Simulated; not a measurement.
Lv, configuration [Rn] 5f14 6d10 7s1 7p4 6f1 (a chosen configuration; the ground configuration is not known).

Method: Dirac Kohn-Sham, PBE, spin-unpolarised, spherical densities, point nucleus; open shells are shared between the two j in proportion to 2j + 1; computed with a radial shooting solver on a logarithmic mesh with Libxc functionals.

Energy parts (hartree):
part                        energy
total                  -52514.5259
kinetic                 81598.9519
electron-nucleus      -151682.4498
Hartree                 18331.3524
exchange-correlation     -762.3804

Orbitals (lengths in bohr, moments of r in powers of bohr; <r^-3> diverges for s and p1/2; r(max) is where P^2 peaks; r(90%) holds 90 % of the orbital's charge):
orbital      occ.  eigenvalue (hartree)       <r>  r(90%)    r(max)    <r^-3>  small-component weight
1s1/2           2             -7849.396  0.009004  0.0174  0.004631         -                2.31e-01
2s1/2           2             -1626.190   0.03703  0.0604   0.03183         -                5.75e-02
2p1/2           2             -1574.578   0.02852  0.0507   0.02022         -                5.76e-02
2p3/2           4             -1080.279   0.04282  0.0699   0.03315     85050                4.19e-02
3s1/2           2             -439.3449   0.09917   0.148   0.09267         -                2.02e-02
3p1/2           2             -417.0466   0.09170   0.141   0.08425         -                2.01e-02
3p3/2           4             -296.5785    0.1172   0.176    0.1092     23540                1.54e-02
3d3/2           4             -266.8447   0.09967   0.155   0.08223      4275                1.53e-02
3d5/2           6             -247.5187    0.1064   0.164   0.08811      2749                1.44e-02
4s1/2           2             -128.2231    0.2132   0.306    0.2060         -                7.92e-03
4p1/2           2             -117.7857    0.2092   0.305    0.2009         -                7.79e-03
4p3/2           4             -83.04007    0.2553   0.368    0.2461      7022                5.99e-03
4d3/2           4             -68.45459    0.2463   0.364    0.2321      1256                5.75e-03
4d5/2           6             -63.15115    0.2580   0.380    0.2432     776.3                5.40e-03
4f5/2           6             -44.06676    0.2369   0.360    0.1977     213.6                5.04e-03
4f7/2           8             -42.48825    0.2424   0.367    0.2024     191.9                4.90e-03
5s1/2           2             -34.94074    0.4197   0.591    0.4090         -                3.06e-03
5p1/2           2             -30.31527    0.4264   0.605    0.4129         -                2.93e-03
5p3/2           4             -20.10848    0.5148   0.728    0.4964      2058                2.19e-03
5d3/2           4             -13.85816    0.5399   0.776    0.5100     337.0                1.95e-03
5d5/2           6             -12.47159    0.5648   0.812    0.5324     203.8                1.81e-03
6s1/2           2              -7.35339    0.8385    1.18    0.7978         -                9.74e-04
6p1/2           2              -5.62917    0.8888    1.26    0.8343         -                8.67e-04
5f5/2           6              -5.01055    0.6350   0.948    0.5622     43.71                1.38e-03
5f7/2           8              -4.69774    0.6498   0.970    0.5739     38.63                1.33e-03
6p3/2           4              -3.29539     1.107    1.57     1.024     442.6                5.74e-04
6d3/2           4              -1.36421     1.351    1.97     1.180     52.22                3.82e-04
6d5/2           6              -1.15637     1.439    2.11     1.247     29.92                3.37e-04
7s1/2           1              -1.06100     1.912    2.73     1.718         -                1.97e-04
7p1/2     1.33333              -0.63790     2.230    3.24     1.942         -                1.42e-04
7p3/2     2.66667              -0.35169     2.978    4.35     2.562     48.43                7.56e-05
6f5/2    0.428571              -0.01565     16.74    23.4     16.17  0.001852                1.04e-06
6f7/2    0.571429              -0.01564     16.75    23.5     16.18  0.001617                1.03e-06

The highest occupied level is 6f7/2 at -0.426 eV. The density falls to 0.001 e/bohr^3 at r = 4.62 bohr.

Run time: the calculation behind this took 0.34 s of wall time on one thread (processor not recorded).
